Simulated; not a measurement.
Results of a calculation; reference values are marked as such.
Correlation energies from several functionals, in hartree. Species: Bi4+ [Xe] 4f14 5d10 6s1; B3+ [He]; Re [Xe] 4f14 5d5 6s2. Level of theory: non-relativistic Kohn-Sham, exchange-only PBE, spin-polarised, spherical densities, point nucleus (a radial shooting solver on a logarithmic mesh with Libxc functionals). Every spin shell is full or empty, so the densities are truly spherical. Functionals are evaluated on that one density, not self-consistently.

[
 {"functional": "PW92", "Bi4+": "-8.4674", "B3+": "-0.16248", "Re": "-7.6633"},
 {"functional": "PZ", "Bi4+": "-8.4746", "B3+": "-0.16179", "Re": "-7.6631"},
 {"functional": "Chachiyo", "Bi4+": "-8.3784", "B3+": "-0.15934", "Re": "-7.5729"},
 {"functional": "LYP", "Bi4+": "-4.3754", "B3+": "-0.049945", "Re": "-3.9888"},
 {"functional": "P86", "Bi4+": "-5.5871", "B3+": "-0.052605", "Re": "-5.0357"},
 {"functional": "PW91", "Bi4+": "-5.3450", "B3+": "-0.055159", "Re": "-4.8025"},
 {"functional": "AM05", "Bi4+": "-7.9898", "B3+": "-0.14160", "Re": "-7.2115"},
 {"functional": "OP (B88)", "Bi4+": "-4.3034", "B3+": "-0.069141", "Re": "-3.8955"},
 {"functional": "TPSS", "Bi4+": "-4.9756", "B3+": "-0.047319", "Re": "-4.4679"},
 {"functional": "SCAN", "Bi4+": "-4.9919", "B3+": "-0.042294", "Re": "-4.5347"},
 {"functional": "r2SCAN", "Bi4+": "-5.0064", "B3+": "-0.042294", "Re": "-4.5519"},
 {"functional": "B95", "Bi4+": "-6.2116", "B3+": "-0.060186", "Re": "-5.5377"}
]

Timing: 3 timed runs behind this took 0.07 to 0.32 s of wall time each, on one thread (processor not recorded).
